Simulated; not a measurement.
All-electron atom: the californium ion Cf61+ in [Kr] 4d1.

Method: Dirac Kohn-Sham, PBE, spin-unpolarised, spherical densities, finite nucleus; open shells fill j = l - 1/2 first; Fermi nuclear charge, rms radius 5.84 fm (estimated from 0.836 A^(1/3) + 0.57 fm); computed with a radial shooting solver on a logarithmic mesh with Libxc functionals.

Energy parts (hartree):
| part | energy |
|---|---|
| total | -30012.9136 |
| kinetic | 38881.8043 |
| electron-nucleus | -73714.4948 |
| Hartree | 5210.7092 |
| exchange-correlation | -390.9322 |

Orbitals (lengths in bohr, moments of r in powers of bohr; <r^-3> diverges for s and p1/2):
\begin{tabular}{lrrrrrrr}
orbital & occ. & eigenvalue (hartree) & <r^2> & <r^4> & <1/r> & <r^-3> & small-component weight \\ \hline
1s1/2 & 2 & -5098.209 & 0.0002182 & 1.392e-07 & 137.7 & - & 1.48e-01 \\
2s1/2 & 2 & -1082.901 & 0.003170 & 0.00001815 & 35.40 & - & 3.54e-02 \\
2p1/2 & 2 & -1052.563 & 0.002147 & 0.00001013 & 35.43 & - & 3.56e-02 \\
2p3/2 & 4 & -858.7321 & 0.003298 & 0.00002138 & 24.56 & 44670 & 2.93e-02 \\
3s1/2 & 2 & -372.0972 & 0.02006 & 0.0006086 & 12.97 & - & 1.26e-02 \\
3p1/2 & 2 & -358.4400 & 0.01783 & 0.0005053 & 12.89 & - & 1.25e-02 \\
3p3/2 & 4 & -311.5425 & 0.02340 & 0.0008467 & 10.01 & 11860 & 1.08e-02 \\
3d3/2 & 4 & -290.6706 & 0.01730 & 0.0005160 & 9.885 & 2124 & 1.06e-02 \\
3d5/2 & 6 & -281.4017 & 0.01874 & 0.0005947 & 9.346 & 1575 & 1.01e-02 \\
4s1/2 & 2 & -176.8750 & 0.07912 & 0.008726 & 6.149 & - & 5.64e-03 \\
4p1/2 & 2 & -170.7215 & 0.07654 & 0.008319 & 6.072 & - & 5.56e-03 \\
4p3/2 & 4 & -154.8257 & 0.09308 & 0.01217 & 5.068 & 4202 & 4.97e-03 \\
4d3/2 & 1 & -145.6183 & 0.08523 & 0.01060 & 4.948 & 757.7 & 4.79e-03 \\
4d5/2 & 0 & -142.4356 & 0.08959 & 0.01166 & 4.756 & 552.1 & 4.65e-03 \\
4f5/2 & 0 & -131.9969 & 0.07070 & 0.007648 & 4.564 & 156.2 & 4.30e-03 \\
4f7/2 & 0 & -130.9586 & 0.07240 & 0.007977 & 4.493 & 146.0 & 4.25e-03 \\
5s1/2 & 0 & -102.8596 & 0.2261 & 0.06849 & 3.531 & - & 3.12e-03 \\
5p1/2 & 0 & -99.84607 & 0.2254 & 0.06868 & 3.488 & - & 3.08e-03 \\
5p3/2 & 0 & -92.70761 & 0.2618 & 0.09214 & 3.037 & 1933 & 2.83e-03 \\
\end{tabular}

The highest occupied level is 4d3/2 at -3962.5 eV. The electron density at the nucleus is 1.028e+07 e/bohr^3.

Timing: the calculation behind this took 0.09 s of wall time on one thread (processor not recorded).
